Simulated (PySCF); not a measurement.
Ligands exchanged one at a time, Si CH3-C2H5. All species are isolated molecules in the gas phase. One relaxed conformer stands for each flexible species; it need not be the lowest. Strings in code marks are SMILES.

Calculation: B3LYP-D3(BJ)/def2-TZVP // B3LYP-D3(BJ)/def2-SVP (PySCF). B3LYP has the VWN-RPA correlation part, as in Gaussian. Excitations are Tamm–Dancoff values on a coarser integration grid. The basis has no diffuse functions, so Rydberg states are missing or too high.

| species | S1 excitation (TDA) (eV) | HOMO (eV) | HOMO–LUMO gap (eV) | S1–T1 gap (TDA) (eV) | S1 oscillator strength |
|---|---|---|---|---|---|
| 0 of 4 CH3 replaced by C2H5 | 7.72 | -8.10 | … | – | … |
| 1 of 4 CH3 replaced by C2H5 (`C[Si](CC)(C)C` (C–C–Si–C torsion 60°)) | 7.26 | -7.62 | 8.15 | 0.15 | 0.016 |
| 2 of 4 CH3 replaced by C2H5 | … | -7.48 | … | 0.15 | … |
| 3 of 4 CH3 replaced by C2H5 (`CC[Si](C)(CC)CC`) | 7.17 | -7.47 | … | 0.15 | 0.012 |
| 4 of 4 CH3 replaced by C2H5 (`C(C)[Si](CC)(CC)CC`) | 7.06 | -7.47 | 7.92 | 0.14 | 0.012 |

Problem. Fill in the missing entries.

Solution. 
- 0 of 4 CH3 replaced by C2H5, HOMO–LUMO gap (eV): 8.62
- 0 of 4 CH3 replaced by C2H5, S1 oscillator strength: 0.065
- 2 of 4 CH3 replaced by C2H5, S1 excitation (TDA) (eV): 7.13
- 2 of 4 CH3 replaced by C2H5, HOMO–LUMO gap (eV): 8.01
- 2 of 4 CH3 replaced by C2H5, S1 oscillator strength: 0.014
- 3 of 4 CH3 replaced by C2H5 (`CC[Si](C)(CC)CC`), HOMO–LUMO gap (eV): 8.04
